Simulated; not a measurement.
Program: an electronic-structure code.

input.yaml

```yaml
crystal:
  periodic: [false, false, false]
  atoms:
    - { symbol: B, position_ang: [-1.374427, 0.945372, -1.165028] }
    - { symbol: C, position_ang: [-0.91829, 0.05802, 0.026878] }
    - { symbol: C, position_ang: [-0.162201, -1.289974, -0.238642] }
    - { symbol: Si, position_ang: [1.602655, -0.999867, 0.473946] }
    - { symbol: Ge, position_ang: [0.53263, 1.07748, 0.997939] }
    - { symbol: F, position_ang: [1.046042, 2.447944, 0.052275] }
    - { symbol: H, position_ang: [-0.90328, 0.810926, -2.26273] }
    - { symbol: H, position_ang: [-2.186168, 1.813093, -0.98564] }
    - { symbol: H, position_ang: [-1.726184, -0.056485, 0.755854] }
    - { symbol: H, position_ang: [-0.658552, -2.123126, 0.264265] }
    - { symbol: H, position_ang: [-0.138779, -1.538193, -1.301883] }
    - { symbol: H, position_ang: [2.005678, -1.901331, 1.57954] }
    - { symbol: H, position_ang: [2.688153, -0.942793, -0.53139] }
    - { symbol: H, position_ang: [0.179623, 1.669634, 2.363315] }
basis:
  gaussian: { orbitals: def2-SVP }
hamiltonian:
  xc: hf
neb:
  order_check: false
  images: 7
  f_tol: 0.2
  max_iterations: 8
  final_atoms:
    - { symbol: B, position_ang: [-1.374427, 0.945372, -1.165028] }
    - { symbol: C, position_ang: [-0.91829, 0.05802, 0.026878] }
    - { symbol: C, position_ang: [-0.162201, -1.289974, -0.238642] }
    - { symbol: Si, position_ang: [1.602655, -0.999867, 0.473946] }
    - { symbol: Ge, position_ang: [0.53263, 1.07748, 0.997939] }
    - { symbol: F, position_ang: [1.046042, 2.447944, 0.052275] }
    - { symbol: H, position_ang: [-0.90328, 0.810926, -2.26273] }
    - { symbol: H, position_ang: [-2.186168, 1.813093, -0.98564] }
    - { symbol: H, position_ang: [-1.726184, -0.056485, 0.755854] }
    - { symbol: H, position_ang: [-0.658552, -2.123126, 0.264265] }
    - { symbol: H, position_ang: [-0.138779, -1.538193, -1.301883] }
    - { symbol: H, position_ang: [2.005678, -1.901331, 1.57954] }
    - { symbol: H, position_ang: [2.688153, -0.942793, -0.53139] }
    - { symbol: H, position_ang: [0.179623, 1.669634, 2.363315] }
  initial_path: idpp
```

Run as:

```bash
$ dft run input.yaml --threads 2 --pin off --max-ram 3072MiB --backend cpu --events-out ev --progress --plain --runs-dir out
```

Q: What does the program answer?

A: The input was rejected before any iteration.

```
Error: invalid value for `neb.final_atoms`: is identical to crystal.atoms — the two endpoints must differ for a path to exist
```

Timing: the run behind this (14 atoms in its input) lasted 0.03 s of wall time on 2 threads of Arm Neoverse V1. The host was shared, so the time is rough. The program was a development build.
